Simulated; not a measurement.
Two isomers of C3H5F3O: A = `OC(F)(CF)CF`, B = `CC(F)OC(F)F`.

Computed with an electronic-structure code on PBE0-D4/def2-TZVP structures; ΔE is electronic, products minus reactants. CCSD(T)/CBS is the MP2 limit (def2-TZVPP, def2-QZVPP) plus CCSD(T) − MP2 in def2-TZVPP, frozen cores. DFT in def2-TZVPP. B3LYP here is the variant with VWN-RPA as its local correlation; programs differ in this. One conformer a species, not always the lowest.

Problem. Which isomer does CCSD(T)/CBS put lower? Give the gap. (An estimate is asked.)

Solution. The calculation gave: B, by 33.5 kJ/mol.

Problem. Give E(B) − E(A) in kJ/mol with PBE0-D4, HF/def2-TZVPP, B3LYP-D4, CCSD(T)/def2-TZVPP, MP2/def2-TZVPP, CCSD/def2-TZVPP, ωB97M-V. (An estimate is asked.)

Solution. The calculation gave: PBE0-D4 -40.1, HF/def2-TZVPP -46.5, B3LYP-D4 -38.2, CCSD(T)/def2-TZVPP -38.0, MP2/def2-TZVPP -38.6, CCSD/def2-TZVPP -37.6, ωB97M-V -37.8. None reverses the order clearly.

Largest T1 diagnostic: 0.012.

In def2-TZVPP, CCSD(T) changes the Hartree–Fock value by +8.5 kJ/mol (the triples alone add −0.5 kJ/mol) and MP2 changes it by +7.9 kJ/mol.

Wall times of runs on species here: CCSD(T)/def2-TZVPP single point (2 runs), 5.5 s to 8.4 min each. They ran on 2 to 4 threads of AMD EPYC 7R13 or Arm Neoverse V2, plus one NVIDIA H100 GPU for one of the runs. Shared hosts and GPUs; development build.
